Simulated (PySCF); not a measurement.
TDDFT excited states: C4H12F4O2Zr

Species: cis-Zr(OMe2)2F4, C4H12F4O2Zr (singlet state).
Cartesian coordinates in Å at the PBE0-D3(BJ)/def2-SVP level; atoms count from 1:
```xyz
23
C4H12F4O2Zr angstrom
Zr    -1.1231    0.3071   -1.1413
O     -1.1456    0.1425    1.2216
C     -1.8207   -0.9204    1.8728
C     -0.7119    1.1515    2.1149
H     -2.1146   -1.6427    1.1045
H     -2.7115   -0.5377    2.3976
H     -1.1457   -1.4083    2.5957
H     -1.5755    1.5868    2.6450
H     -0.0075    0.7264    2.8496
H     -0.2205    1.9261    1.5178
F     -0.7870    0.3726   -3.0274
O      1.2148   -0.1472   -1.0124
C      2.1386    0.8569   -1.3974
C      1.7366   -1.4567   -1.1617
H      1.6587    1.8247   -1.2187
H      2.3905    0.7559   -2.4665
H      3.0574    0.7732   -0.7935
H      2.0074   -1.6437   -2.2145
H      2.6259   -1.5836   -0.5224
H      0.9502   -2.1560   -0.8599
F     -3.0069    0.6388   -1.0631
F     -0.4163    2.0491   -0.6033
F     -1.1361   -1.6253   -0.8593
```

Level of theory: TDDFT CAM-B3LYP/def2-SVPD, vertical, gas phase, core orbitals frozen in the response, def2 core potentials past Kr in PySCF. Spin–orbit coupling is left out. Note that the optimisation stopped short of convergence; the values belong to its last geometry.

| state | E (eV) | λ (nm) | f | \|μ\| (D) | main configurations (H = HOMO, L = LUMO) |
| --- | --- | --- | --- | --- | --- |
| S1 | 7.94 | 156.2 | 0.023 | 0.87 | H→L+1 (79%), H→L (16%) |
| S2 | 8.07 | 153.7 | 0.039 | 1.13 | H→L (45%), H→L+1 (15%), H-1→L+1 (10%) |
| S3 | 8.09 | 153.3 | 0.052 | 1.31 | H-1→L+1 (59%), H-1→L (15%), H→L (11%) |
| S4 | 8.17 | 151.7 | 0.025 | 0.89 | H-1→L (43%), H-1→L+1 (25%), H→L+3 (18%) |
| S5 | 8.23 | 150.7 | 0.0063 | 0.45 | H→L+2 (94%) |
| S6 | 8.37 | 148.1 | 0.0049 | 0.39 | H-1→L+2 (90%) |
| S7 | 8.61 | 143.9 | 0.0002 | 0.09 | H→L+4 (49%), H→L+6 (40%) |
| S8 | 8.75 | 141.7 | 0.0015 | 0.21 | H-1→L+4 (53%), H-1→L+6 (39%) |
| S9 | 8.81 | 140.7 | 0.0001 | 0.06 | H-2→L+1 (53%), H-3→L+1 (21%), H-10→L+1 (17%) |
| S10 | 8.90 | 139.3 | 0.0034 | 0.32 | H-7→L+1 (35%), H-4→L+1 (20%) |

Triplets, Tamm–Dancoff:

```
state  E (eV)  λ (nm)  main configurations (H = HOMO, L = LUMO)
   T1    7.71   160.8                    H→L+1 (62%), H→L (22%)
   T2    7.84   158.0                H-1→L+1 (38%), H-1→L (34%)
   T3    7.88   157.4     H→L (37%), H→L+1 (28%), H-1→L+3 (10%)
   T4    7.97   155.5   H-1→L+1 (51%), H-1→L (21%), H→L+3 (13%)
```

The lowest singlet lies at 7.94 eV (156 nm, vacuum ultraviolet) and is weak; its leading configuration is HOMO→LUMO+1 (79%). The most intense listed level is S3 at 8.09 eV (153 nm, f = 0.052), 0.15 eV above S1. For S1 the Löwdin share of zirconium is at most 6% in HOMO and 69% in LUMO+1; for S3 the Löwdin share of zirconium is at most 6% in HOMO-1 and 69% in LUMO+1. Of the 10 states listed, 4 reach f = 0.01 and 2 stay under 0.0005. The listed states span 0.97 eV, and the widest gap between neighbours is 0.24 eV (S6 to S7). Weighted by f, the mean energy of these states is 8.11 eV. Only the lowest 10 singlets were computed, as vertical energies without vibronic structure.

Hardware: an AMD EPYC 7B13 with 2 threads, shared host with 96 logical CPUs at a one-minute load of 63. Cost: 2.4 min wall, 5.2 min CPU (with the writing of density and orbital grids), 2.9 GiB resident at most.
